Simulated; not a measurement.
Lv, configuration [Rn] 5f13 6d9 7s2 7p6 (a chosen configuration; the ground configuration is not known).

Calculated with a radial shooting solver on a logarithmic mesh with Libxc functionals: scalar-relativistic Kohn-Sham, LDA (Slater exchange, Perdew-Wang correlation), spin-polarised, spherical densities, point nucleus; open shells are filled with parallel spins first (spin-orbit coupling, left out, can overturn this in heavy ions).

Energy parts (eV):
total: -1411602.65
kinetic: 1994611.54
electron-nucleus: -3878020.31
Hartree: 491084.02
exchange-correlation: -19277.90

Orbitals (lengths in bohr, moments of r in powers of bohr; <r^-3> diverges for s and p1/2):
| orbital | occ. | eigenvalue (eV) | <r^-3> | <r^2> |
|---|---|---|---|---|
| 1s up | 1 | -214496.8 | - | 0.0001204 |
| 1s down | 1 | -214496.8 | - | 0.0001204 |
| 2s up | 1 | -44553.79 | - | 0.001748 |
| 2s down | 1 | -44553.71 | - | 0.001748 |
| 2p up | 3 | -32116.45 | 138800 | 0.001945 |
| 2p down | 3 | -32116.36 | 138800 | 0.001945 |
| 3s up | 1 | -12056.59 | - | 0.01153 |
| 3s down | 1 | -12056.26 | - | 0.01153 |
| 3p up | 3 | -8766.367 | 37140 | 0.01457 |
| 3p down | 3 | -8765.990 | 37140 | 0.01457 |
| 3d up | 5 | -7003.783 | 3059 | 0.01255 |
| 3d down | 5 | -7003.442 | 3060 | 0.01255 |
| 4s up | 1 | -3529.286 | - | 0.05156 |
| 4s down | 1 | -3528.987 | - | 0.05156 |
| 4p up | 3 | -2470.553 | 10960 | 0.06809 |
| 4p down | 3 | -2470.283 | 10960 | 0.06809 |
| 4d up | 5 | -1801.612 | 855.3 | 0.07360 |
| 4d down | 5 | -1801.312 | 855.3 | 0.07359 |
| 4f up | 7 | -1199.401 | 200.8 | 0.06585 |
| 4f down | 7 | -1199.021 | 200.8 | 0.06584 |
| 5s up | 1 | -972.2977 | - | 0.1957 |
| 5s down | 1 | -971.4303 | - | 0.1957 |
| 5p up | 3 | -616.0792 | 3247 | 0.2715 |
| 5p down | 3 | -615.0623 | 3248 | 0.2715 |
| 5d up | 5 | -367.9497 | 227.5 | 0.3436 |
| 5d down | 5 | -366.9005 | 227.5 | 0.3436 |
| 6s up | 1 | -209.4992 | - | 0.7610 |
| 6s down | 1 | -208.5387 | - | 0.7611 |
| 5f up | 7 | -143.1291 | 41.52 | 0.4625 |
| 5f down | 6 | -142.0761 | 41.52 | 0.4626 |
| 6p up | 3 | -106.3515 | 752.0 | 1.185 |
| 6p down | 3 | -105.4303 | 751.3 | 1.187 |
| 6d up | 5 | -34.9920 | 38.06 | 2.025 |
| 6d down | 4 | -34.2112 | 37.81 | 2.039 |
| 7s up | 1 | -27.1105 | - | 3.767 |
| 7s down | 1 | -26.6399 | - | 3.804 |
| 7p up | 3 | -7.2666 | 87.85 | 8.545 |
| 7p down | 3 | -7.1077 | 85.59 | 8.689 |

The highest occupied level is 7p down at -7.108 eV. The density falls to 0.001 e/bohr^3 at r = 4.84 bohr.

Time and hardware: the run behind this took 0.41 s of wall time on one thread (processor not recorded).
